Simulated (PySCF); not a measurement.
## Static response to an electric field

Compound: C5H7F2NOSi.
Geometry (PBE0-D3(BJ)/def2-SVP, Å), atoms numbered from 1 in this order:
```xyz
17
C5H7F2NOSi angstrom
N      2.5919    2.9468   -0.7227
C      1.9272    2.1137   -0.2661
Si     0.8755    0.7728    0.4661
C      1.1470   -0.8525   -0.4288
C     -0.0347   -1.7663   -0.1291
F     -0.0430   -2.0109    1.2328
O     -1.2538   -1.2612   -0.5181
C     -1.7656   -0.1530    0.1956
C     -0.9524    1.1210    0.0631
F     -0.9897    1.5551   -1.2538
H      1.1440    0.7362    1.9271
H      2.0891   -1.3476   -0.1521
H      1.1703   -0.6500   -1.5112
H      0.0609   -2.7392   -0.6369
H     -1.8765   -0.3998    1.2662
H     -2.7685    0.0184   -0.2220
H     -1.4073    1.8975    0.7027
```

Level: B3LYP/def2-SVPD (PySCF), static field, nuclei fixed, core orbitals frozen in the response. The polarisability tensor in these axes (au):

```
x   94.33 10.25 -3.60
y   10.25 97.61 -2.98
z   -3.60 -2.98 78.01
```

What are the eigenvalues, a third of the trace, and Δα (Δα² = ½Σ(αi − αj)² over the three pairs)?

Principal values 77.21, 85.66 and 107.08 au; mean 89.98 au = 13.33 Å³ = 14.84 × 10⁻⁴⁰ C²·m²/J; Δα = 26.66 au (30 % of the mean).

What is the dipole moment, and where does it point?

(-1.56, -2.47, 1.87) D, 3.47 D in size, pointing from the negative to the positive side. Measured along this direction, the outermost atoms are N1 at the negative end and F6 at the positive end.

In a dilute gas of rigid molecules at 500 K, how does the orientational term μ²/3kT compare with the electronic polarisability?

In Gaussian units μ²/3kT = 58.23 Å³ against 13.33 Å³, a ratio of 4.37; the Debye molar polarisation (4π/3)N_A(α + μ²/3kT) is 180.5 cm³/mol, leaving out the vibrational part.

Estimate the molar refractivity from the static electronic polarisability.

Lorentz–Lorenz: R = (4π/3)N_A α = 2.5225 cm³/(mol·Å³) × 13.33 Å³ = 33.6 cm³/mol, in the limit of long wavelengths.

Form Σ f/ω² (atomic units) for the 10 lowest TDDFT singlets, given as eV and f, and set it beside the mean polarisability, which is this sum over all singlets: 6.44, 0.0024; 6.75, 0.0349; 6.78, 0.0075; 6.93, 0.0542; 7.00, 0.0098; 7.43, 0.0034; 7.44, 0.0408; 7.61, 0.0026; 7.64, 0.0037; 7.74, 0.0008.

They add up to 2.40 au, 2.7 % of the 89.98 au; the largest single term is 0.84 au, from the state at 6.93 eV. Terms in order: 0.04, 0.57, 0.12, 0.84, 0.15, 0.05, 0.55, 0.03, 0.05, 0.01 au. Higher excitations give the rest. The strengths listed sum to 0.160.

Give the principal axes and the span of the nuclei along them.

Largest value along (0.65, 0.75, -0.16), where the nuclei span 5.90 Å; middle along (0.74, -0.66, -0.09), 4.83 Å; least along (0.17, 0.06, 0.98), 3.46 Å. The response follows the extents in order.

What depolarisation ratio follows for Rayleigh scattering of linearly polarised light, taking the static tensor?

ρ = 3Δα²/(45ᾱ² + 4Δα²) = 2132.9/(364366 + 2843.9) = 0.00581.

Isolated species at its PBE0-D3(BJ)/def2-SVP geometry (one conformer only).

The run behind these numbers computed excited states and ΔSCF ions as well. Time: 5.2 min wall; peak memory 1.2 GiB. Hardware: an Intel Xeon 6975P-C with one thread, on a shared host.
